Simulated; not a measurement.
**Redistribution: GaH3 + C2H9GaN2 → GaH2(NH2) + C2H8GaN**

Gas-phase species: GaH3 `[GaH3]`, singlet; C2H9GaN2 `C[CH2][Ga]([NH2])[NH2]`, singlet; GaH2(NH2), singlet; C2H8GaN `C[CH2][GaH][NH2]`, singlet. The partners trade H for NH2; both sit on Ga, so the bond types are kept.

Shapes, held fixed at every level: PBE0-D4/def2-TZVP. Flexible molecules stand in one conformer, not always the lowest. Programs: an electronic-structure code. The zero-point and thermal change to 298 K, harmonic and unscaled (PBE0-D4/def2-TZVP), is +2.0 kJ/mol.

(1) Estimate ΔH(298 K) of this reaction.

Results:

(1) MP2/def2-TZVPP gives ΔH(298 K) = -20.2 kJ/mol; the levels span -25.5 to -17.3. The median of the levels is -20.9. No measured value is set beside it here. Relativity is left out for Ga. Outer-core shells of Ga are correlated, in sets that cover them unevenly.

```csv
level,kind,ΔH(298 K) (kJ/mol)
BHLYP-D4/def2-TZVPP,global hybrid,-17.3
PBE0-D4/def2-TZVPP,global hybrid,-20.9
wB97M-V/def2-TZVPP,range-separated hybrid,-20.3
MP2/def2-SVP,perturbation theory,-24.2
CCSD(T)/def2-SVP,coupled cluster or CI,-25.5
CCSD/def2-SVP,coupled cluster or CI,-23.4
MP2/def2-TZVPP,perturbation theory,-20.2
```

Time and hardware: 24 timed runs behind this (inputs of 4 to 14 atoms) took 0.45 s to 4.9 min of wall time each (median 3.9 s), on 2 to 4 threads of various AMD EPYC and Arm Neoverse processors (where recorded). Some hosts were shared with other jobs. The program was a development build.
